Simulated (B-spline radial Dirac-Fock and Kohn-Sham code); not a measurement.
**Internal conversion coefficients of Lv at 611 keV**

Z = 116 (livermorium), transition energy 611 keV. Level of theory: a Dirac-Hartree-Slater potential of the neutral atom with a Latter tail (no hole, which puts coefficients of high multipoles low close above an edge), finite nucleus with surface currents; a radial atomic solver. Subshells that would emit electrons below 1 keV are left out.

| subshell | electron energy (keV) | E2 | E3 | E4 | M3 | M5 |
| --- | --- | --- | --- | --- | --- | --- |
| K | 399.29 | 0.0597 | 0.128 | 0.224 | 1.95 | 3.52 |
| L1 | 567.07 | 0.0221 | 0.0863 | 0.260 | 1.01 | 4.56 |
| L2 | 567.94 | 0.0411 | 0.233 | 0.858 | 0.333 | 2.13 |
| L3 | 581.38 | 0.00391 | 0.0139 | 0.0470 | 0.146 | 3.14 |
| M1 | 599.08 | 0.00606 | 0.0259 | 0.0842 | 0.288 | 1.52 |
| M2 | 599.56 | 0.0118 | 0.0703 | 0.272 | 0.103 | 0.728 |
| M3 | 602.84 | 0.00126 | 0.00458 | 0.0158 | 0.0502 | 1.19 |
| M4 | 603.64 | 2.70e-05 | 0.000125 | 0.00227 | 0.00123 | 0.0435 |
| M5 | 604.18 | 6.83e-06 | 7.42e-05 | 0.000667 | 0.000126 | 0.0286 |
| total |  | 0.154 | 0.604 | 1.93 | 4.07 | 18.4 |

Q: For a pure E4 transition, what fraction of decays emits a photon?

A: 1/(1 + α) = 0.342 with the total α = 1.93; the total includes the outer subshells that are not listed.

Values without a named source are computed, but for edge energies of neutral atoms, which are taken from tables.
